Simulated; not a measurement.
Values are calculated unless marked as measured or tabulated.
The mean radii <r> (bohr) of the occupied orbitals of an atom or ion are listed with their occupations. Level of theory: scalar-relativistic Kohn-Sham, PBEsol, spin-polarised, spherical densities, finite nucleus; Fermi nuclear charge, rms radius of each element as measured or else 0.836 A^(1/3) + 0.57 fm (a radial shooting solver on a logarithmic mesh with Libxc functionals).

orbital  occ.      <r>
1s down     1  0.01366
1s up       1  0.01366
2s up       1  0.05735
2s down     1  0.05735
2p up       3  0.05341
2p down     3  0.05341
3s up       1   0.1479
3s down     1   0.1479
3p up       3   0.1521
3p down     3   0.1521
3d up       5   0.1384
3d down     5   0.1384
4s up       1   0.3204
4s down     1   0.3204
4p up       3   0.3450
4p down     3   0.3450
4d up       5   0.3581
4d down     5   0.3581
4f up       7   0.3546
4f down     7   0.3545
5s up       1   0.6672
5s down     1   0.6665
5p up       3   0.7507
5p down     3   0.7498
5d up       5   0.8803
5d down     5   0.8790
6s up       1    1.440
6s down     1    1.445
6p up       3    1.722
6p down     3    1.732
5f up       2    1.320

Name the element and its charge. Open shells, if any, are filled with parallel spins first.

Answer. Z = 92, uranium, charge +4: U4+ in [Rn] 5f2. The 1s radius gives Z: for a bare nucleus <r> = (2 gamma + 1)/(2Z) with gamma = sqrt(1 - (Z/c)^2), 0.01349 bohr for Z = 92, and screening makes it slightly larger (0.01366 here). The occupations add up to 88, and the charge is Z minus that.

The calculation behind this took 0.44 s on one thread (processor not recorded).
